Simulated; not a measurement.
Results of a calculation; reference values are marked as such.
Task: Species: Th. Configuration: [Rn] 5f0.5 6d2 7s1.5 (fractional occupations, a model configuration). Level of theory: scalar-relativistic Kohn-Sham, LDA (Slater exchange, Perdew-Wang correlation), spin-unpolarised, spherical densities, finite nucleus; Fermi nuclear charge, rms radius 5.7848 fm (a radial shooting solver on a logarithmic mesh with Libxc functionals). Some entries of the table are withheld. Estimate them.

orbital  occ.  eigenvalue (eV)  r(max) (bohr)  <1/r> (bohr^-1)
1s          2        -109825.7            (1)            117.8
2s          2        -20367.42        0.05000            27.76
2p          6        -17064.30        0.04244              (2)
3s          2        -5102.641         0.1413            10.25
3p          6              (3)         0.1435            9.041
3d         10        -3347.623         0.1171            8.412
4s          2        -1279.896         0.3151              (4)
4p          6        -977.9425         0.3357            3.952
4d         10        -663.6838         0.3391            3.569
4f         14        -326.9634         0.2959            3.221
5s          2        -280.2240         0.6595            1.997
5p          6        -187.8775         0.7325            1.726
5d         10         -88.4252            (5)            1.418
6s          2         -44.2779          1.414           0.8527
6p          6         -22.0616          1.686           0.6807
7s        1.5          -4.2254            (6)           0.3011
6d          2          -2.5850          2.515           0.3895
5f        0.5          -2.2042          1.163           0.8115

Result: 
(1) 1s r(max) (bohr): 0.008461
(2) 2p <1/r> (bohr^-1): 23.48
(3) 3p eigenvalue (eV): -4179.879
(4) 4s <1/r> (bohr^-1): 4.468
(5) 5d r(max) (bohr): 0.8351
(6) 7s r(max) (bohr): 3.581

Time and hardware: the calculation behind this took 0.17 s of wall time on one thread (processor not recorded).
